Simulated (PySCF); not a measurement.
**Steps of a relaxation of [No(CO)]2+**

[No(CO)]2+ (singlet). PySCF 2.14.0, RKS PBE0, No Stuttgart RSC 1997 with ECP60, C def2-SVP, O def2-SVP; non-relativistic Hamiltonian with scalar-relativistic core potentials where named; density fitting; no spin-orbit coupling. Origin of the start: template. Columns: position (Å) and force (eV/Å). Energies are counted from the last step; some of the 7 steps are shown. Forces carry noise of the integration grid, about 0.01 to 0.03 eV/Å.

Run from Python with OMP_NUM_THREADS=2. Where DIIS fails, smearing, a level shift and second-order steps follow.
It took 41 s on 2 threads of Arm Neoverse V1 (shared host), from the converged density of the start.

```xyz
3
step 0  E = 0.149 eV
No    0.0000    0.0000   -0.3061     0.00    0.00   -0.85
C     0.0000    0.0000    2.1761     0.00    0.00    5.44
O     0.0000    0.0000    3.3261     0.00    0.00   -4.59
```

```xyz
3
step 2  E = 0.027 eV
No    0.0000    0.0000   -0.3304     0.00    0.00   -0.51
C     0.0000    0.0000    2.2050     0.00    0.00    0.88
O     0.0000    0.0000    3.3214     0.00    0.00   -0.36
```

```xyz
3
step 4  E = 0.001 eV
No    0.0000    0.0000   -0.3892     0.00    0.00   -0.08
C     0.0000    0.0000    2.2359     0.00    0.00    0.00
O     0.0000    0.0000    3.3494     0.00    0.00    0.08
```

Question: Where does the relaxation end?

Answer: It converges at step 6 in C∞v:
```xyz
3
step 6  E = 0
No    0.0000    0.0000   -0.4023
C     0.0000    0.0000    2.2421
O     0.0000    0.0000    3.3562
```

Question: How did the contacts change?

Answer: 
```
    contact  start (Å)  end (Å)
No1–C2 (CO)      2.482    2.644
```


No other spin state of this charge was computed.
